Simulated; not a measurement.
Program: an electronic-structure code. Geometries: PBE0-D4/def2-TZVP. ΔE: electronic, gas phase. CCSD(T)/CBS adds triple-zeta CCSD(T) − MP2 to the extrapolated MP2 energy (def2 sets, frozen cores). DFT in def2-TZVPP. B3LYP here is the variant with VWN-RPA as its local correlation; programs differ in this. Scalar relativity is left out up to krypton. Each species was taken in one conformer, which may not be the lowest.

Consider the ligand exchange at a Zn–C bond: `[CH3][Zn][CH](F)S` + `CNC` → `[CH3][Zn][N](C)C` + `FCS`.

Question: Is it downhill or uphill in electronic energy at CCSD(T)/CBS, and by how much? (Best estimate.)

Answer: the program gave: Downhill: ΔE = -33.2 kJ/mol.

Question: What do these levels give: LDA (SPW92), B3LYP-D4, r2SCANh-D4, r2SCAN0-D4, BHLYP-D4, CAM-B3LYP-D4, ωB97M-V, PBE, revPBE, CAM-B3LYP, MP2/def2-SVP, HF/def2-TZVPP? (Best estimate.)

Answer: the program gave: LDA (SPW92) -32.0, B3LYP-D4 -31.8, r2SCANh-D4 -31.6, r2SCAN0-D4 -31.9, BHLYP-D4 -33.5, CAM-B3LYP-D4 -34.6, ωB97M-V -29.2, PBE -26.0, revPBE -24.1, CAM-B3LYP -33.7, MP2/def2-SVP -43.3, HF/def2-TZVPP -35.2 kJ/mol.

Largest T1 diagnostic among the species: 0.014.

At CCSD(T), def2-SVP lies −7.1 kJ/mol from the extrapolated value and def2-TZVPP −3.5 kJ/mol. Leaving LDA and LC-ωPBE aside and taking each functional with its dispersion term where it has one, the values, not all of them listed here, spread over 8.0 kJ/mol, from B2PLYP to PBE-D4. LDA lies −6.1 kJ/mol from PBE without D4. From BLYP to BHLYP (50 % exact exchange), in def2-TZVPP and without D4, ΔE moves by −4.4 kJ/mol.

Wall times of runs on species here (6 to 14 atoms): CCSD(T)/def2-SVP single point (2 runs), 0.75 to 1.4 s each on 2 threads; PBE0-D4/def2-TZVP vibrational analysis (4 runs), 38 s to 2.4 min each on 2 to 4 threads, plus one NVIDIA H100 GPU for one of the runs. They ran on Arm Neoverse V1 or Intel Xeon Platinum 8488C (where recorded). Some hosts and some GPUs were shared with other jobs. The program was a development build.
